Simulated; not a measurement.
`BC(C)(C)Cl` + `N[SiH](F)Br` → `CN[SiH](F)Br` + `BC(C)Cl`  (substitution at a C–C bond)

Computed with an electronic-structure code on PBE0-D4/def2-TZVP structures; ΔE is electronic, products minus reactants. CCSD(T)/CBS adds triple-zeta CCSD(T) − MP2 to the extrapolated MP2 energy (def2 sets, frozen cores). DFT in def2-TZVPP. B3LYP here is the variant with VWN-RPA as its local correlation; programs differ in this. For Br outer-core shells are correlated without core-valence functions, which leaves a few kJ/mol of doubt a bond. Scalar relativity is left out up to krypton. One conformer a species, not always the lowest. Close contacts that the SMILES don't draw, and that count in the energies: Cl···B 2.09 Å in `BC(C)(C)Cl`; Cl···B 2.13 Å in `BC(C)Cl`.

```tsv
level	ΔE (kJ/mol)	difference from CCSD(T)/CBS
PBE-D4	50.5	-3.2
r2SCAN-D4	55.2	1.5
ωB97X-V	49.6	-4.1
B2PLYP	49.9	-3.8
PBE	48.8	-4.9
PBE0	49.5	-4.2
B3LYP	45.5	-8.2
HF/def2-TZVPP	42.7	-11.0
SCS-MP2/def2-TZVPP	52.2	-1.5
CCSD(T)/def2-TZVPP	53.1	-0.6
HF/def2-QZVPP	42.5	-11.2
MP2/def2-QZVPP	57.8	4.1
SCS-MP2/def2-QZVPP	52.6	-1.1
HF/CBS(def2)	42.5	-11.2
MP2/CBS(def2)	58.2	4.5
CCSD/CBS(def2)	51.7	-2.0
CCSD(T)/CBS	53.7	0
```

Largest T1 diagnostic among the species: 0.011.

In def2-TZVPP, CCSD(T) changes the Hartree–Fock value by +10.3 kJ/mol (the triples alone add +2.1 kJ/mol) and MP2 changes it by +14.8 kJ/mol.

CCSD(T)/CBS has its own doubt, a few kJ/mol and more with outer-core shells, so smaller differences from it don't rank the levels.

Wall times of runs on species here (7 to 13 atoms): PBE-D4/def2-TZVPP single point (4 runs), 2.2 to 5.5 s each on 2 to 4 threads; PBE0-D4/def2-TZVP vibrational analysis (2 runs), 1.9 to 4.3 min each on 2 threads. They ran on various AMD EPYC and Arm Neoverse processors. The hosts were shared, so the times are rough. The program was a development build.
